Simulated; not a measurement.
Isolated molecules relaxed with PBE0-D4/def2-TZVP; ΔE leaves out vibrations. CCSD(T)/CBS adds triple-zeta CCSD(T) − MP2 to the extrapolated MP2 energy (def2 sets, frozen cores). Functionals use def2-TZVPP. B3LYP here is the variant with VWN-RPA as its local correlation; programs differ in this. Open shells (•) are unrestricted, without spin–orbit coupling. Scalar relativity is left out up to krypton. Each species was taken in one conformer, which may not be the lowest.

Reaction (homolysis of the O–Zn bond): `C[O][Zn][Cl]` → `C[O]`• + `[Cl][Zn]`•

(1) What is ΔE at CCSD(T)/CBS? (Best estimate.)

(2) What do these levels give: LDA (SPW92), r2SCAN-D4, B3LYP-D4, BHLYP-D4, ωB97M-V, PBE, PBE0, r2SCANh, LC-ωPBE, MP2/def2-QZVPP, MP2/CBS(def2), CCSD/CBS(def2)? (Best estimate.)

Largest T1 diagnostic among the species: 0.019.

Results:

(1) Computed: +3.78 eV.

(2) The calculation gave: LDA (SPW92) 4.10, r2SCAN-D4 3.37, B3LYP-D4 3.29, BHLYP-D4 3.15, ωB97M-V 3.54, PBE 3.39, PBE0 3.31, r2SCANh 3.30, LC-ωPBE 3.56, MP2/def2-QZVPP 4.10, MP2/CBS(def2) 4.18, CCSD/CBS(def2) 3.65 eV.

From PBE to PBE0 (25 % exact exchange), in def2-TZVPP and without D4, ΔE moves by −0.08 eV: exact exchange takes away binding that semilocal exchange gives to molecules. In def2-TZVPP, CCSD(T) changes the Hartree–Fock value by +1.55 eV (the triples alone add +0.13 eV) and MP2 by +1.95 eV; breaking electron pairs costs correlation energy, which Hartree–Fock lacks. At CCSD(T), def2-SVP lies −0.30 eV from the extrapolated value and def2-TZVPP −0.22 eV: correlation converges slowly with the basis, and small sets miss more of it in the bonded molecule than in its fragments.

Wall times of runs on species here (2 to 7 atoms): CCSD(T)/def2-SVP single point, 1.2 s on 2 threads; PBE0-D4/def2-TZVPP single point (3 runs), 3.1 to 5 s each on 2 to 4 threads; MP2/def2-QZVPP single point, 8 s on 2 threads; PBE0-D4/def2-TZVP vibrational analysis (3 runs), 23 to 68 s each on 2 to 4 threads. The processor was AMD EPYC 7R43 (where recorded). Some hosts were shared with other jobs. The program was a development build.
